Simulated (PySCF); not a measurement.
In(Cl)3(NH3) (Cl3H3InN), SMILES N.[Cl][In]([Cl])[Cl] (of its parts, which are bonded in the computed structure), neutral, multiplicity 1. Atoms are numbered in the order given.

```xyz
8

In     0.0000     0.0000     0.0740
Cl     2.0308     1.1725     0.3891
Cl     0.0000    -2.3449     0.3891
Cl    -2.0308     1.1725     0.3891
N      0.0000     0.0000    -2.2408
H     -0.8311     0.4798    -2.5948
H      0.0000    -0.9597    -2.5948
H      0.8311     0.4798    -2.5948
```

Coordinates come from a B3LYP-D3(BJ)/def2-SVP optimisation. The structure was generated by enumeration; whether it is a known compound was not checked. The def2 effective core potentials stand for the cores of In; spin–orbit coupling is left out.

Calculation: IEF-PCM-B3LYP/def2-SVP (PySCF 2.14.0).

The values are the electrostatic part of the solvation free energy, E(continuum) − E(gas) at the gas-phase geometry, in a cavity of scaled van der Waals radii (PySCF's table); cavitation and dispersion terms are not included. A continuum can't describe solvent molecules that bind to the metal. In vacuum the orbital gap is 6.09 eV. The dipole moment in vacuum is 6.04 D.

Estimate the values in water (ε = 78.36), toluene (ε = 2.37), n-hexane (ε = 1.88). (The exact figures need the calculation; the answer reports its results.)


```csv
solvent,ε,ΔG(elec) (kcal/mol),dipole (D),gap (eV)
water,78.36,-15.9,7.39,6.34
toluene,2.37,-7.8,6.68,6.21
n-hexane,1.88,-6.1,6.54,6.19
```
